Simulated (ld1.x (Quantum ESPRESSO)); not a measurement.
**LDA (PZ) ultrasoft dataset for Np, scalar-relativistic all-electron reference.**

Np, ultrasoft, made with ld1.x (Quantum ESPRESSO) 7.5 (LDA (PZ), scalar-relativistic). Core [Xe] 4f14 5d10, reference 5f4 6s2 6p6 6d1 7s1 7p0 (charge +1). Waves: 6s (bound): rcut 2.50, rcutus 2.80 bohr; 7s (bound): rcut 2.50, rcutus 2.80 bohr; 6p (bound): rcut 2.60, rcutus 3.35 bohr; 7p (bound, empty): rcut 2.60, rcutus 3.35 bohr; 6d (bound): rcut 2.20, rcutus 3.05 bohr; 6d channel at 2.5 Ry: rcut 2.20, rcutus 3.05 bohr; 5f (bound): rcut 1.45, rcutus 1.85 bohr; 5f channel at 3.3 Ry: rcut 1.45, rcutus 1.85 bohr. Local part: all-electron potential smoothed inside 1.95 bohr (lloc = -1). Core correction: none. Augmentation charge: built from norm-conserving waves at rcut, not smoothed further.

All-electron outer shells of the reference configuration (LDA (PZ), scalar-relativistic, ld1.x):

| shell | level (eV) | outermost node (bohr) | outermost maximum (bohr) |
| --- | --- | --- | --- |
| 5p | -223.54 | 0.40 | 0.69 |
| 5d | -110.91 | 0.42 | 0.78 |
| 6s | -56.43 | 0.76 | 1.31 |
| 6p | -30.36 | 0.87 | 1.58 |
| 5f | -10.63 | 0.43 | 1.02 |
| 7s | -9.73 | 1.70 | 3.25 |
| 6d | -8.13 | 1.05 | 2.32 |
| 7p | -5.53 | 2.14 | 4.34 |

Is a potential produced?

No. ld1.x (Quantum ESPRESSO) 7.5 stopped with "compute_chi: n is too large": near the origin the numerical χ = (ε − T − V_loc)φ did not join its small-r series within 0.05 bohr.

Time and hardware: the run behind this lasted 0.77 s of wall time on one thread (processor not recorded).
